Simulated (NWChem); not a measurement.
|  | SMILES | formula | geometry optimised at |
|---|---|---|---|
| A | [F][Be][Cl] | BeClF | PBE0/def2-SVP |
| B | [Cl][Be][Br] | BeBrCl | PBE0/def2-SVP |
| C | [SH][Ge][I] | GeHSI, singlet | PBE0/def2-SVP |
| D | [Cl][Be][I] | BeICl | PBE0/def2-SVP |

Q: Rank by static isotropic polarisability, lowest first, as NWChem gives it at PBE0/def2-SVPD; def2 core potentials past Kr. Flexible species stand in one conformer each, which need not be the lowest.

A: A (26.7 bohr³), B (49.0 bohr³), D (63.1 bohr³), C (95.2 bohr³)
